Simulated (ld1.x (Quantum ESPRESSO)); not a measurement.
## Building the ultrasoft potential for nobelium (PBEsol, scalar-relativistic).

ld1.x (Quantum ESPRESSO) 7.5 input, shortened:

```
&input
   title='No', zed=102., rel=1, dft='PBESOL', iswitch=3,
   config='[Rn] 5f14 6d-2 7s2 7p0'
 /
 &inputp
   pseudotype=3, tm=.true., lloc=-2, rcloc=1.80,
   nlcc=.true., new_core_ps=.true.
 /
8
6S  1  0   2.00   0.00  1.95  2.25  0.0
7S  2  0   2.00   0.00  1.95  2.25  0.0
6P  2  1   6.00   0.00  2.05  2.60  0.0
7P  3  1   0.00   0.00  2.05  2.60  0.0
6D  3  2  -2.00   0.05  1.80  2.40  0.0
6D  3  2  -2.00   1.50  1.80  2.40  0.0
5F  4  3  14.00   0.00  0.85  1.10  0.0
5F  4  3   0.00   0.40  0.85  1.10  0.0
 &test
   configts(1)='5f14 6s2 6p6 7s2 7p0'
 /
```

All-electron outer shells of the reference configuration (PBEsol, scalar-relativistic, ld1.x):

```json
{"shell": "5d", "level (eV)": "-146.44", "outermost node (bohr)": "0.36", "outermost maximum (bohr)": "0.65"}
{"shell": "6s", "level (eV)": "-64.11", "outermost node (bohr)": "0.64", "outermost maximum (bohr)": "1.09"}
{"shell": "6p", "level (eV)": "-25.68", "outermost node (bohr)": "0.73", "outermost maximum (bohr)": "1.35"}
{"shell": "5f", "level (eV)": "-5.80", "outermost node (bohr)": "0.36", "outermost maximum (bohr)": "0.79"}
{"shell": "7s", "level (eV)": "-4.16", "outermost node (bohr)": "1.45", "outermost maximum (bohr)": "3.12"}
{"shell": "7p", "level (eV)": "-0.75", "outermost node (bohr)": "1.95", "outermost maximum (bohr)": "4.95"}
```

**Question.** Is the overlap operator S = 1 + Σ q|β⟩⟨β| positive definite (Bessel basis up to 400 Ry)?

**Answer.** Barely: its lowest eigenvalue is 0.013 (s channel).

**Question.** Tests: 5f14 6s2 6p6 7s1 7p0; 5f14 6s2 6p6 7s0 7p0; 5f13 6s2 6p6 7s0 7p0; 5f13 6s2 6p6 7s2 7p0; 5f14 6s2 6p5 7s2 7p0; 5f14 6s2 6p6 7s1.5 7p0; 5f14 6s1 6p6 7s2 7p0. Which has the largest error in its energy relative to the reference configuration, and how large is it?

**Answer.** 5f14 6s2 6p6 7s0 7p0, with +3167 meV (all-electron minus pseudo) on +19.74 eV.

A Bessel basis up to 400 Ry misses an occupied level by 2.53 Ry, so cutoffs and ghosts were not judged. The potential misses its own reference levels by up to 2.3 eV, so it is not fit for use.

Time and hardware: the run behind this took 4 s on one thread (processor not recorded).
